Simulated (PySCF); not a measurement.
How the spin-state energies of MnS, started linear depend on the method. Geometries: PBE0-D3(BJ)/def2-SVP (PySCF; unrestricted). Single points in def2-TZVP with PySCF; singlets are restricted closed-shell determinants, CCSD(T) of open shells rests on UHF. Energies in kcal/mol relative to the doublet. Only these multiplicities were tried. The multiplicity alone is fixed; the spatial state is the one that the search reached. The doublet and quartet are broken-symmetry determinants with strong spin contamination (⟨S²⟩ of 2.4–2.6 and 4.5–5.1 with the four functionals below), and their energies are not spin-projected, so the zero of the table is not a pure doublet. The sextet and octet are nearly pure spin states.

Lowest PBE0-D3(BJ)/def2-SVP geometry:

```xyz
2

Mn    -0.0173     0.0064    -1.0274
S      0.0166    -0.0061     1.0269
```
Charge 0, spin multiplicity 6.

| method | quartet | sextet | octet | lowest |
|---|---|---|---|---|
| B3LYP | -26.3 | -48.6 | -23.6 | sextet |
| PBE | -11.8 | -41.6 | -5.3 | sextet |
| r2SCAN | -17.3 | -49.3 | -23.6 | sextet |
| TPSSh | -13.9 | -43.7 | -16.3 | sextet |

All methods put the sextet lowest.
